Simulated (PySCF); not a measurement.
C$_{8}$H$_{14}$Pt, charge +1, doublet, geometry from GFN2-xTB (such geometries of metal compounds can be far from the true shape) (the multiplicity is a formal guess) (core potentials on Pt). Base run: PySCF with DF-M06L/def2-SV(P).

Here is a job for PySCF.
```python
from pyscf import gto, scf, dft

mol = gto.Mole()
mol.atom = '''
    Pt    0.226786    0.126144    0.013157
    C    -1.259284   -1.613390    0.444842
    C    -1.260725   -1.362010   -0.986700
    C    -1.775161   -0.083952   -1.194224
    C    -2.091155    0.477579    0.086837
    C    -1.784147   -0.484645    1.085848
    H    -1.030862   -2.562073    0.905709
    H    -1.039331   -2.096804   -1.744543
    H    -2.010824    0.364985   -2.145641
    H    -2.597879    1.416737    0.250374
    H    -2.021862   -0.399906    2.133589
    C     1.104969    1.149683    1.555036
    H     0.991994    0.570258    2.473819
    H     0.495555    2.060910    1.622402
    H     2.151147    1.420478    1.431199
    C     1.285797    1.224921   -1.349031
    H     0.680472    2.134449   -1.461300
    H     1.300528    0.682105   -2.297312
    H     2.303300    1.498321   -1.078104
    C     1.886196   -1.117161    0.109836
    H     1.816434   -1.766101   -0.766830
    H     1.786979   -1.701483    1.027041
    H     2.846063   -0.607241    0.108653
'''
mol.basis = 'def2-sv(p)'
mol.ecp = {'Pt': 'def2-sv(p)'}
mol.charge = 1
mol.spin = 1
mol.verbose = 4
mol.build()

mf = dft.UKS(mol)
mf.xc = 'm06l'
mf = mf.density_fit(auxbasis='def2-universal-jkfit')
mf.kernel()
```

The base run was repeated with changes; each row names its change, and settings that it needs were set with it.

| change | ΔE vs base (mEh) | grid points | electrons on the grid | outcome |
|---|---|---|---|---|
| base | 0.000 | 274568 | 79.00006 | converged |
| grids.prune = dft.gen_grid.sg1_prune | - | - | - | input refused |
| grids.atom_grid = (99, 590) | - | - | - | cut at the time limit |
| grids.radi_method = gauss_chebyshev | -0.057 | 266152 | 79.00006 | converged |
| grids.level = 1 | -2.333 | 84984 | 78.99968 | converged |
| grids.atom_grid = (75, 302) | -1.070 | 334544 | 78.99988 | converged |
| grids.prune = dft.gen_grid.treutler_prune | 0.222 | 237560 | 79.00007 | converged |
| grids.atom_grid = (30, 110) | 49.998 | 56632 | 79.00101 | converged |

Open shells are given as the SCF converged; they aren't shown to be the lowest states, and a large step between rows can be another state.

- grids.prune = dft.gen_grid.sg1_prune: ended with `IndexError: index 78 is out of bounds for axis 0 with size 19`
